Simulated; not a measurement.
Isolated molecules relaxed with PBE0-D4/def2-TZVP; ΔE leaves out vibrations. CCSD(T)/CBS is the MP2 limit (def2-TZVPP, def2-QZVPP) plus CCSD(T) − MP2 in def2-TZVPP, frozen cores. This one scheme is used for every species. DFT in def2-TZVPP. Each species was taken in one conformer, which may not be the lowest.

Reaction (ligand exchange at the Si–S bond): `OC[SiH](F)S` + NH₃ → `N[SiH](F)CO` + H₂S

`OC[SiH](F)S`:

Cartesian coordinates in Å:
```
O -0.034 -1.166 1.208
C -0.706 -0.752 0.021
Si 0.000 0.878 -0.593
F -0.341 1.944 0.560
S 2.087 0.679 -0.856
H -0.246 -0.541 1.908
H -0.539 -1.535 -0.722
H -1.792 -0.685 0.173
H -0.586 1.390 -1.853
H 2.158 -0.212 0.154
```

NH₃:

Cartesian coordinates in Å:
```
N 0.281 -0.013 -0.010
H -0.147 -0.866 -0.348
H -0.056 0.134 0.934
H -0.078 0.745 -0.576
```

`N[SiH](F)CO`:

Cartesian coordinates in Å:
```
N 0.018 0.788 1.534
Si -0.161 0.949 -0.141
F -1.651 1.315 -0.617
C 0.302 -0.708 -0.895
O -0.214 -1.730 -0.051
H -0.072 1.555 2.177
H -0.197 -0.101 1.958
H 0.676 2.062 -0.648
H 1.397 -0.766 -0.976
H -0.104 -0.778 -1.913
H 0.006 -2.585 -0.427
```

H₂S:

Z-matrix (Å, degrees):
```
S
H 1 1.341
H 1 1.341 2 92.3
```

CCSD(T)/CBS gives -3.8 kJ/mol.

(1) Another level gave +7.2 kJ/mol. Which?
A. r2SCAN-D4/def2-TZVPP
B. PBE/def2-TZVPP
C. CCSD/def2-TZVPP
D. ωB97X-V/def2-TZVPP

Largest T1 diagnostic among the species: 0.012.

## Answers

(1) B. PBE 7.2, ωB97X-V -4.6, r2SCAN-D4 2.2, CCSD/def2-TZVPP -9.7 kJ/mol.

From PBE to PBE0 (25 % exact exchange), in def2-TZVPP and without D4, ΔE moves by −5.4 kJ/mol. In def2-TZVPP, CCSD(T) changes the Hartree–Fock value by +14.6 kJ/mol (the triples alone add +3.8 kJ/mol) and MP2 changes it by +17.3 kJ/mol. The D4 term adds +3.3 kJ/mol with B3LYP and +1.8 kJ/mol with PBE0; it sums over pairs of atoms, weighted by their polarisabilities, and B3LYP, whose exchange is more repulsive, gets the larger term.

B3LYP here is the variant with VWN-RPA as its local correlation; programs differ in this.

CCSD(T)/CBS has its own doubt, a few kJ/mol and more with outer-core shells, so smaller differences from it don't rank the levels.

Wall times of runs on species here (3 to 11 atoms): PBE0-D4/def2-TZVPP single point (4 runs), 0.25 to 2.9 s each on 2 to 4 threads; r2SCAN-D4/def2-TZVPP single point (4 runs), 0.45 to 4.6 s each on 2 to 4 threads; PBE0-D4/def2-TZVP vibrational analysis (3 runs), 2.9 to 67 s each on 2 to 4 threads; CCSD(T)/def2-QZVPP single point (2 runs), 8 to 10 s each on 2 threads; MP2/def2-QZVPP single point (2 runs), 9.5 to 19 s each on 4 threads; CCSD(T)/def2-TZVPP single point (4 runs), 0.3 s to 2.3 min each on 2 to 4 threads. They ran on various AMD EPYC and Arm Neoverse processors (where recorded). Some hosts were shared with other jobs. The program was a development build.
